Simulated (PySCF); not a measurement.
MnO3(OH) (singlet state).
Geometry (PBE0-D3(BJ)/def2-SVP, Å), atoms numbered from 1 in this order:
```
atom  x, y, z in Å
Mn1    0.200    0.355    0.214
O2     0.072    0.168    1.737
O3     1.690    0.416   -0.174
O4    -0.491    1.669   -0.198
O5    -0.527   -0.934   -0.566
H6    -0.943   -1.674   -1.012
```

The closed-shell ground state was solved at several levels (PySCF, density fitting, gas phase, non-relativistic).

| level | basis functions | HOMO (eV) | LUMO (eV) | gap (eV) | dipole (D) |
| --- | --- | --- | --- | --- | --- |
| PBE/pcJ-1 (pcSseg-1 on Mn) | 163 | -7.79 | -5.32 | 2.47 | 3.08 |
| PBE/pcSseg-1 (pcSseg-2 on Mn) | 146 | -7.77 | -5.23 | 2.54 | 3.05 |
| PBE0/pcSseg-1 (pcSseg-2 on Mn) | 146 | -9.52 | -4.75 | 4.77 | 2.94 |
| CAM-B3LYP/def2-SVPD | 134 | -11.14 | -4.02 | 7.12 | 2.68 |

(1) What might B3LYP/pcSseg-1 (pcSseg-2 on Mn) (146 basis functions) give for the same quantities?

(2) Over all these levels, which gives the widest orbital gap and which the narrowest?

(3) In the pcSseg-1 (pcSseg-2 on Mn) basis, how does the gap go with the fixed share of exact exchange?

(4) How far do the dipole and the HOMO energy spread over the levels?

## Answers

(1) HOMO -9.23 eV, LUMO -4.94 eV, gap 4.29 eV, dipole 2.97 D.

(2) CAM-B3LYP/def2-SVPD (range-separated hybrid) has the widest, 7.12 eV, and PBE/pcJ-1 (pcSseg-1 on Mn) (GGA) the narrowest, 2.47 eV. Functional and basis both differ between the two, so the spread mixes both effects.

(3) PBE (0 %) 2.54 eV; B3LYP (20 %) 4.29 eV; PBE0 (25 %) 4.77 eV. Each rise in the share widens the gap here.

(4) The dipole runs from 2.68 to 3.08 D (mean 2.94 D) and the HOMO from -11.14 to -7.77 eV.

Wall times with 6 atoms in the input: B3LYP/pcSseg-1 Mn:pcSseg-2 NMR shielding, 20 s; PBE0/pcSseg-1 Mn:pcSseg-2 NMR shielding, 26 s; TDDFT CAM-B3LYP/def2-SVPD, 26 s; PBE/pcSseg-1 Mn:pcSseg-2 NMR shielding, 35 s; PBE/pcJ-1 Mn:pcSseg-1 indirect spin-spin coupling, 36 s. They ran on one thread (processor not recorded). Each time covers all that its run computed.
